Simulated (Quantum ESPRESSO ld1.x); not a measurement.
Np+, configuration [Hg] 5f4 6p5 6d1 7s2 (not the ground configuration). Calculated with ld1.x of Quantum ESPRESSO 7.5: Dirac Kohn-Sham, PBE, spin-unpolarised, spherical densities, point nucleus; open shells fill j = l - 1/2 first.

Unscreened Slater integrals over Kohn-Sham orbitals (cm^-1). Large and small components are both included. Empty in this configuration: 5f7/2.

F0(6d3/2,6d3/2): 74281
F2(6d3/2,6d3/2): 39164
F0(6d3/2,7s1/2): 61944
G2(6d3/2,7s1/2): 22391
F0(6d3/2,5f5/2): 91079
F2(6d3/2,5f5/2): 31564
G1(6d3/2,5f5/2): 20119
G3(6d3/2,5f5/2): 14716
F0(6d3/2,6p3/2): 86139
F2(6d3/2,6p3/2): 41650
G1(6d3/2,6p3/2): 47290
G3(6d3/2,6p3/2): 29495
F0(6d3/2,5f7/2): 90661
F2(6d3/2,5f7/2): 32134
G3(6d3/2,5f7/2): 15492
G5(6d3/2,5f7/2): 11520
F0(7s1/2,7s1/2): 55622
F0(7s1/2,5f5/2): 69596
G3(7s1/2,5f5/2): 4847.3
F0(7s1/2,6p3/2): 67182
G1(7s1/2,6p3/2): 8217.8
F0(7s1/2,5f7/2): 69398
G3(7s1/2,5f7/2): 5135.1
F0(5f5/2,5f5/2): 149100
F2(5f5/2,5f5/2): 73373
F4(5f5/2,5f5/2): 47548
F0(5f5/2,6p3/2): 121170
F2(5f5/2,6p3/2): 54278
G2(5f5/2,6p3/2): 36776
G4(5f5/2,6p3/2): 27006
F0(5f5/2,5f7/2): 147130
F2(5f5/2,5f7/2): 72291
F4(5f5/2,5f7/2): 46806
G2(5f5/2,5f7/2): 72212
G4(5f5/2,5f7/2): 46765
G6(5f5/2,5f7/2): 34178
F0(6p3/2,6p3/2): 108380
F2(6p3/2,6p3/2): 59280
F0(6p3/2,5f7/2): 120200
F2(6p3/2,5f7/2): 54529
G2(6p3/2,5f7/2): 37905
G4(6p3/2,5f7/2): 27681
F0(5f7/2,5f7/2): 145230
F2(5f7/2,5f7/2): 71295
F4(5f7/2,5f7/2): 46133
F6(5f7/2,5f7/2): 33704

The calculation behind this needed 1.1 s (wall time) on one thread (processor not recorded).
